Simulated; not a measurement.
The protactinium ion Pa22+, configuration [Xe] 4f14 5d1 (the NIST ground configuration).

All-electron calculation, non-relativistic Kohn-Sham, TPSS, spin-polarised, spherical densities, point nucleus; open shells are filled with parallel spins first (spin-orbit coupling, left out, can overturn this in heavy ions); meta-GGA in the generalised Kohn-Sham scheme; relativity is left out, which matters for an element this heavy. Program: a radial shooting solver on a logarithmic mesh with Libxc functionals.

Energy parts (eV):
| part | energy |
|---|---|
| total | -675804.23 |
| kinetic | 675689.84 |
| electron-nucleus | -1568173.46 |
| Hartree | 227766.11 |
| exchange-correlation | -11086.72 |

Orbitals (lengths in bohr, moments of r in powers of bohr):
orbital  occ.  eigenvalue (eV)      <r>
1s up       1        -98754.40  0.01661
1s down     1        -98754.41  0.01661
2s up       1        -17498.55  0.06956
2s down     1        -17498.24  0.06956
2p up       3        -16935.36  0.05868
2p down     3        -16935.14  0.05868
3s up       1        -4759.682   0.1732
3s down     1        -4759.581   0.1732
3p up       3        -4485.991   0.1644
3p down     3        -4485.882   0.1644
3d up       5        -3977.386   0.1425
3d down     5        -3977.174   0.1425
4s up       1        -1551.250   0.3689
4s down     1        -1551.104   0.3689
4p up       3        -1425.086   0.3684
4p down     3        -1424.900   0.3684
4d up       5        -1191.003   0.3644
4d down     5        -1190.727   0.3643
4f up       7        -868.2237   0.3500
4f down     7        -867.8956   0.3498
5s up       1        -675.6716   0.7225
5s down     1        -673.8376   0.7221
5p up       3        -623.5480   0.7421
5p down     3        -621.6960   0.7419
5d up       1        -530.2227   0.7847
5d down     0        -528.3909   0.7849

The highest occupied level is 5d up at -530.22 eV. The density falls to 0.001 e/bohr^3 at r = 1.70 bohr. Summed over all electrons, <r^2> = 10.80 bohr^2, which gives a Langevin (diamagnetic) susceptibility term of -8.55 x 10^-6 cm^3/mol. The electron density at the nucleus is 5.439e+05 e/bohr^3. Spin moment in Bohr magnetons: 1.

The calculation behind this took 0.28 s on one thread (processor not recorded).
